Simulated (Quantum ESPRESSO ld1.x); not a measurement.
Results of a calculation; reference values are marked as such.
Problem. Fm XCI, 10 electrons, occupied as 1s1.5 2s2 2p6 3d0.5 (fractional occupations, a model configuration). Code: ld1.x of Quantum ESPRESSO 7.5. Model: Dirac Kohn-Sham, LDA (Slater exchange, Perdew-Zunger correlation), spin-unpolarised, spherical densities, point nucleus; open shells are shared between the two j in proportion to 2j + 1. Some entries of the table are withheld. Estimate them.

orbital,occ.,eigenvalue (hartree),<r> (bohr)
1s1/2,1.5,(1),0.01193
2s1/2,2,-1367.00,0.04854
2p1/2,2,-1341.66,0.03866
2p3/2,4,-1115.91,0.04966
3s1/2,0,(2),0.1193
3p1/2,0,-551.822,(3)
3p3/2,0,-488.272,(4)
3d3/2,0.2,(5),0.1067
3d5/2,0.3,(6),0.1115
4d3/2,0,-266.949,0.2182
4d5/2,0,-261.225,0.2241
4f5/2,0,-259.329,0.1927
4f7/2,0,-256.848,0.1957

Solution. 
(1) 1s1/2 eigenvalue (hartree): -5637.53
(2) 3s1/2 eigenvalue (hartree): -560.623
(3) 3p1/2 <r> (bohr): 0.1102
(4) 3p3/2 <r> (bohr): 0.1265
(5) 3d3/2 eigenvalue (hartree): -478.676
(6) 3d5/2 eigenvalue (hartree): -465.214

The run behind this took 1.2 s of wall time on one thread (processor not recorded).
